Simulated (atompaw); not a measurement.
**Building the PAW (atompaw) potential for Sb (PBEsol, scalar-relativistic).**

Input for atompaw 4.2.0.5:

```
Sb 51
GGA-PBESOL scalarrelativistic loggrid 1500 logderivrange -3 5 201
5 5 4 0 0 0
5 1 3
0 0 0
c
c
c
c
v
c
c
c
v
c
c
2
2.50 2.50 2.15 2.40
y
-0.35
n
y
1.9
n
y
0.1
y
2.25
n
custom rrkj gramschmidtortho besselshape
3 0 troulliermartins
1.70
2.50
2.35
2.50
2.50
2.50
PWSCFOUT
UPFDX 0.0125d0 UPFXMIN -7.d0 UPFZMESH 51.d0
END
```

Command:

```bash
atompaw < Sb.input > Sb.log
```

The program printed (summary file):

```
[... start of the log left out ...]
   Valence                  :     -341.64442459294844

 PAW parameters:
       lmax =            2
         rc =    2.5190513641998242
        irc =         1103
   rc_shape =    2.5190513641998242
    rc_vloc =    2.1534719959318154
    rc_core =    2.4116875790394134
   Vloc: Norm-conserving Troullier-Martins with l= 3;e=   0.0000E+00
   Projector type: RRKJ pseudization + Gram-Schmidt ortho.
   Bessel compensation charge shape zeroed at rc

 Number of basis functions     6
 No.   n  nodes  l      Energy         Cp coeff         Occ
  1    5    4    0   -0.9463930E+00  0.1000000E+01  0.2000000E+01
  2  999    5    0   -0.3500000E+00  0.4571947E-01  0.0000000E+00
  3    5    3    1   -0.3560591E+00  0.1000000E+01  0.3000000E+01
  4  999    4    1    0.1900000E+01  0.1851415E-01  0.0000000E+00
  5  999    2    2    0.1000000E+00  0.1000000E+01  0.0000000E+00
  6  999    3    2    0.2250000E+01  0.8749461E-01  0.0000000E+00

 Eigenvalues of overlap operator (in the basis of projectors):
    1       -2.21149376E-02
    2        1.76571395E-03
    3        1.07828231E+00
    4        2.56055777E+00
    5        1.35801132E+01
    6        2.85929730E+01

The overlap operator has at least one negative eigenvalue!
It might be not positive definite...
Program is stopping.
This probably means that your projectors are too similar
or that your PAW basis is incomplete.
Advice: try to change your input parameters (f.i. : reference energies).
```

The run stopped because the overlap operator built from these waves and projectors is not positive definite.

The run took about 2.4 s on one core of a shared server CPU.
